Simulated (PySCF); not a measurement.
# Correlation energy of Hs(79+) (hassium, charge +79)

[Ar] 3d10 4s1, 2S determinant. All numbers are calculated (PySCF 2.14, the non-relativistic Hamiltonian (point nucleus), in an even-tempered Gaussian basis (17 s from 16 bohr⁻², ratio 2.5; 11 p from 21 bohr⁻², ratio 2.5; 7 d from 37 bohr⁻², ratio 2.5; 4 f from 89 bohr⁻², ratio 2.7; 4 g from 130 bohr⁻², ratio 2.7)). Frozen: [Ne]; 19 electrons correlated; the 26 highest virtual orbitals of each spin left out.

MP2 pair energies summed by pair of shells (mhartree):

| pair | energy | share (%) |
| --- | --- | --- |
| 3d-3d | -415.78 | 48.8 |
| 3p-3d | -230.54 | 27.1 |
| 3p-3p | -64.41 | 7.6 |
| 3s-3d | -48.12 | 5.6 |
| 3d-4s | -41.89 | 4.9 |
| 3s-3p | -29.65 | 3.5 |
| 3p-4s | -14.11 | 1.7 |
| 3s-3s | -4.80 | 0.6 |
| 3s-4s | -2.68 | 0.3 |

Total MP2 correlation energy: -851.98 mhartree.

At this charge a non-relativistic calculation is a model, useful for the Z dependence of the correlation energy.
